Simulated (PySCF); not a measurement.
Magnetisability: `CN([SiH3])C(=S)C#N`, C₃H₆N₂SSi

Geometry:
| atom | x (Å) | y (Å) | z (Å) |
| --- | --- | --- | --- |
| C1 | 0.244 | 1.279 | -0.675 |
| N2 | -0.076 | 0.025 | -0.039 |
| Si3 | -1.731 | -0.607 | 0.138 |
| C4 | 0.869 | -0.740 | 0.497 |
| S5 | 0.474 | -2.164 | 1.244 |
| C6 | 2.240 | -0.393 | 0.460 |
| N7 | 3.366 | -0.175 | 0.468 |
| H8 | -0.103 | 2.111 | -0.059 |
| H9 | 1.321 | 1.374 | -0.821 |
| H10 | -0.253 | 1.334 | -1.643 |
| H11 | -1.824 | -1.855 | -0.603 |
| H12 | -2.469 | 0.463 | -0.539 |
| H13 | -2.061 | -0.651 | 1.554 |

Level of theory: GIAO CAM-B3LYP/pcSseg-1 magnetisability, rotational g tensor and spin-rotation constants, non-relativistic, gas phase in PySCF. Geometry: GFN2-xTB.

**Question.** What are the magnetisability and the molar susceptibility?

**Answer.** Isotropic -1134 × 10⁻³⁰ J/T², or -68.3 × 10⁻⁶ cm³/mol; principal values -1244, -1137, -1020 × 10⁻³⁰ J/T², anisotropy 194 × 10⁻³⁰ J/T² (root of half the summed squared differences of the principal values). The susceptibility is in cgs units.

**Question.** Split it along the inertial axes a, b, c into diamagnetic and paramagnetic parts about the centre of mass, with the quadrupole moment.

**Answer.** 
```tsv
axis	χ (10⁻⁶ cm³/mol)	diamagnetic (10⁻⁶ cm³/mol)	paramagnetic (10⁻⁶ cm³/mol)	summed x² of all electrons (Å²)	quadrupole Θ (D Å)
a	-66.2	-568.9	502.7	184.7	-9.78
b	-63.8	-853.7	790.0	117.5	+5.93
c	-74.9	-1281.9	1207.0	16.6	+3.85
```
Anisotropies 2χaa − χbb − χcc = +6.4 and 2χbb − χaa − χcc = +13.5 × 10⁻⁶ cm³/mol. Θ is traceless in Buckingham's convention.

**Question.** And the rotational g tensor?

**Answer.** 
```csv
axis,rotational constant (GHz),g,nuclear part,electronic part
a,2.6020,-0.0414,0.5731,-0.6145
b,1.5509,-0.0331,0.5424,-0.5756
c,0.9896,-0.0154,0.5457,-0.5611
```
Asymmetric top; isotopes 12C, 1H, 14N, 32S, 28Si; no vibrational averaging.

The PySCF run behind this (13 atoms in its input) took 56 s of wall time on one thread of Arm Neoverse N1, with a peak memory of 0.8 GiB. The host was shared, so the time is rough.
